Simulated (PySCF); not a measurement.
**Two-component Hartree-Fock for Rn(50+) (radon, charge +50)**

Start: [Kr]. Calculated with PySCF 2.14 in an even-tempered Gaussian basis (18 s from 3.2 bohr⁻², ratio 2.6; 16 p from 4.1 bohr⁻², ratio 2.6; 11 d from 4.1 bohr⁻², ratio 2.6; 5 f from 4.2 bohr⁻², ratio 2.8): generalised Hartree-Fock with the X2C-1e Hamiltonian and a Gaussian nucleus; spin-orbit coupling (SO) screened by Boettger's factors.

```
spinor shell  electrons  ε, screened SO (eV)  weight of nominal j (screened SO)  rms radius, screened SO (bohr)
       1s1/2          2            -101571.5                              1.000                          0.0169
       2s1/2          2             -20806.5                              1.000                          0.0682
       2p1/2          2             -20097.3                              1.000                          0.0575
       2p3/2          4             -17337.7                              1.000                          0.0662
       3s1/2          2              -7058.8                              1.000                           0.172
       3p1/2          2              -6745.6                              1.000                           0.163
       3p3/2          4              -6090.7                              1.000                           0.180
       3d3/2          4              -5598.3                              1.000                           0.156
       3d5/2          6              -5460.8                              1.000                           0.161
       4s1/2          2              -3302.6                              1.000                           0.348
       4p1/2          2              -3156.3                              1.000                           0.343
       4p3/2          4              -2943.6                              1.000                           0.367
```

```json
{"quantity": "E (hartree)", "screened SO": "-21774.37592"}
{"quantity": "M_J", "screened SO": "0"}
{"quantity": "⟨J²⟩", "screened SO": "0.000"}
{"quantity": "⟨L²⟩", "screened SO": "0.156"}
{"quantity": "⟨S²⟩", "screened SO": "0.156"}
```

Breit and QED terms are absent; they matter most for the inner s and p1/2 levels.

Densities and radii are taken from the X2C orbitals without a picture-change correction, which distorts them close to the nucleus.

Timing: the PySCF run behind this took 18 s of wall time on one thread of Arm Neoverse V1. The host was shared with other jobs. Work shared with other runs, such as the integrals, isn't counted.
